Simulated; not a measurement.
Question: U59+, configuration [Ar] 3d10 4s2 4p3. Calculated with a radial shooting solver on a logarithmic mesh with Libxc functionals: Dirac Kohn-Sham, exchange-only PBE, spin-unpolarised, spherical densities, finite nucleus; open shells fill j = l - 1/2 first; Fermi nuclear charge, rms radius 5.8571 fm. Some entries of the table are withheld. Estimate them.

| orbital | occ. | eigenvalue (eV) | <r^2> (bohr^2) | r(max) (bohr) |
|---|---|---|---|---|
| 1s1/2 | 2 | -119142.6 | 0.0002621 | 0.008131 |
| 2s1/2 | 2 | -25056.24 | (1) | 0.04854 |
| 2p1/2 | 2 | -24321.03 | 0.002647 | 0.03461 |
| 2p3/2 | 4 | -20481.50 | 0.003802 | 0.04352 |
| 3s1/2 | 2 | -8743.641 | 0.02415 | 0.1359 |
| 3p1/2 | 2 | -8415.783 | 0.02160 | 0.1256 |
| 3p3/2 | 4 | -7495.930 | 0.02715 | 0.1427 |
| 3d3/2 | 4 | (2) | 0.02019 | 0.1094 |
| 3d5/2 | 6 | (3) | 0.02165 | 0.1140 |
| 4s1/2 | 2 | -4255.186 | 0.09357 | 0.2862 |
| 4p1/2 | 2 | -4109.838 | 0.09075 | 0.2800 |
| 4p3/2 | 1 | -3792.890 | 0.1068 | 0.3064 |

Answer: 
(1) 2s1/2 <r^2> (bohr^2): 0.003848
(2) 3d3/2 eigenvalue (eV): -6987.116
(3) 3d5/2 eigenvalue (eV): -6797.352

The run behind this needed 0.09 s on one thread (processor not recorded).
